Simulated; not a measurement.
A structure relaxed at PBE-D4/def2-SVP, charge 0, singlet:

```xyz
33

W    -0.108    0.060   -0.019
C     1.234    0.602   -1.867
O     2.401    1.309   -1.920
C     2.333    2.714   -1.756
C     1.360   -0.785   -1.558
C     0.193   -1.630   -1.523
C    -1.087   -1.059   -1.802
C    -1.231    0.345   -1.989
C    -0.067    1.202   -1.975
H     3.377    3.075   -1.688
H     1.789    2.981   -0.821
H     1.841    3.217   -2.619
H     2.365   -1.195   -1.383
H     0.298   -2.711   -1.345
H    -1.987   -1.692   -1.757
H    -2.228    0.785   -2.142
H    -0.183    2.277   -2.172
C    -0.392   -1.068    2.020
O    -0.413   -2.408    2.280
C    -1.562   -3.140    1.895
C     0.900   -0.464    1.967
C     1.030    0.954    1.744
C    -0.150    1.742    1.579
C    -1.432    1.126    1.508
C    -1.560   -0.303    1.680
H    -1.326   -4.209    2.059
H    -1.798   -2.975    0.819
H    -2.455   -2.878    2.507
H     1.783   -1.097    2.133
H     2.023    1.428    1.765
H    -0.060    2.823    1.387
H    -2.330    1.734    1.318
H    -2.559   -0.762    1.676
```

Q: Give its formula, name or SMILES and point group.

A: W(C6H5OMe)2 (C₁₄H₁₆O₂W). Point group C2 (tolerance 0.1 Å).

Q: Summarise the bond lengths by kind (pairs closer than 1.2 times the sum of covalent radii, bridged metal pairs left out).

A: 12 × C–C 1.42 to 1.45 Å; 12 × C–W 2.26 to 2.35 Å; 4 × C–O 1.37 to 1.42 Å; 16 × C–H 1.10 to 1.11 Å. The metal has 12 neighbours: C 2.35 Å, C 2.29 Å, C 2.28 Å, C 2.32 Å, C 2.29 Å, C 2.26 Å, C 2.35 Å, C 2.29 Å, C 2.28 Å, C 2.32 Å, C 2.29 Å, C 2.26 Å.

In the def2 sets W takes a core potential; there is no spin–orbit coupling.

Timing: the PBE-D4/def2-SVP relaxation behind this (33 atoms in its input) took 24 s of wall time on one NVIDIA H100 GPU, with 2 threads of AMD EPYC 7R13. The command was `dft run in.yaml --threads 2 --pin off --events-out ev --progress --plain --max-ram 32768MiB --backend cuda --devices 0, --max-vram 18GiB`. The host and GPU were shared, and the program was a development build.
